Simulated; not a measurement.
Results of a calculation; reference values are marked as such.
Fm III, configuration [Rn] 5f12. Level of theory: scalar-relativistic Kohn-Sham, PBEsol, spin-polarised, spherical densities, finite nucleus; open shells are filled with parallel spins first (spin-orbit coupling, left out, can overturn this in heavy ions); Fermi nuclear charge, rms radius 5.89 fm (estimated from 0.836 A^(1/3) + 0.57 fm) (a radial shooting solver on a logarithmic mesh with Libxc functionals).

X-ray form factor f0, the Fourier transform of the density (f0(0) = 98):

sin(theta)/lambda (1/angstrom)  f0 (electrons)
0.05                                    97.047
0.1                                     94.364
0.15                                    90.400
0.2                                     85.708
0.25                                    80.782
0.3                                     75.976
0.4                                     67.397
0.5                                     60.378
0.6                                     54.631
0.8                                     45.735
1                                       39.154
1.25                                    32.907
1.5                                     27.886
2                                       20.251

The run behind this took 0.41 s of wall time on one thread (processor not recorded).
